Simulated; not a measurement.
Results of a calculation; reference values are marked as such.
Species: neutral thorium. Configuration: [Rn] 6d2 7s1 7p1 (not the ground configuration).

Level of theory: Dirac Kohn-Sham, BLYP, spin-unpolarised, spherical densities, finite nucleus; open shells fill j = l - 1/2 first; Fermi nuclear charge, rms radius 5.7848 fm (a radial shooting solver on a logarithmic mesh with Libxc functionals).

Energy parts (hartree):
part                       energy
total                 -26523.2941
kinetic                32074.7003
electron-nucleus      -68063.3628
Hartree                 9925.9082
exchange-correlation    -460.5398

Orbitals (lengths in bohr, moments of r in powers of bohr; r(90%) holds 90 % of the orbital's charge):
orbital  occ.  eigenvalue (hartree)       <r^4>      <r^2>  r(90%)
1s1/2       2             -4030.439   2.205e-07  0.0002787  0.0261
2s1/2       2             -746.6567  0.00003024   0.004120  0.0924
2p1/2       2             -720.1566  0.00001738   0.002849  0.0801
2p3/2       4             -593.9810  0.00003170   0.004017  0.0933
3s1/2       2             -187.1023    0.001078    0.02664   0.225
3p1/2       2             -174.9085   0.0009163    0.02397   0.216
3p3/2       4             -146.0124    0.001421    0.03013   0.241
3d3/2       4             -126.2830   0.0009054    0.02267   0.216
3d5/2       6             -120.3516    0.001028    0.02432   0.223
4s1/2       2             -47.02733     0.02219     0.1243   0.475
4p1/2       2             -41.54355     0.02271     0.1243   0.479
4p3/2       4             -34.09561     0.03399     0.1525   0.530
4d3/2       4             -25.24507     0.03628     0.1530   0.540
4d5/2       6             -23.86726     0.04063     0.1622   0.556
4f5/2       6             -12.25749     0.04571     0.1589   0.572
4f7/2       8             -11.90627     0.04834     0.1635   0.580
5s1/2       2             -10.36213      0.4176     0.5451   0.987
5p1/2       2              -8.26926      0.5090     0.5963    1.04
5p3/2       4              -6.56078      0.7687     0.7324    1.15
5d3/2       4              -3.48678       1.365     0.9487    1.33
5d5/2       6              -3.23548       1.546      1.009    1.37
6s1/2       2              -1.69369       9.973      2.640    2.18
6p1/2       2              -1.08990       16.28      3.320    2.47
6p3/2       4              -0.80132       27.07      4.257    2.80
7s1/2       1              -0.17420       516.3      18.35    5.88
6d3/2       2              -0.14045       210.4      10.71    4.66
6d5/2       0              -0.12079       266.7      11.97    4.94
7p1/2       1              -0.07249        1680      31.97    7.89
7p3/2       0              -0.04988        3202      43.88    9.27

The highest occupied level is 7p1/2 at -1.973 eV. The configuration is held as typed, so some empty levels lie below it. Summed over all electrons, <r^2> = 121.2 bohr^2, which gives a Langevin (diamagnetic) susceptibility term of -96 x 10^-6 cm^3/mol. The electron density at the nucleus is 5.218e+06 e/bohr^3.

Timing: the run behind this took 0.21 s of wall time on one thread (processor not recorded).
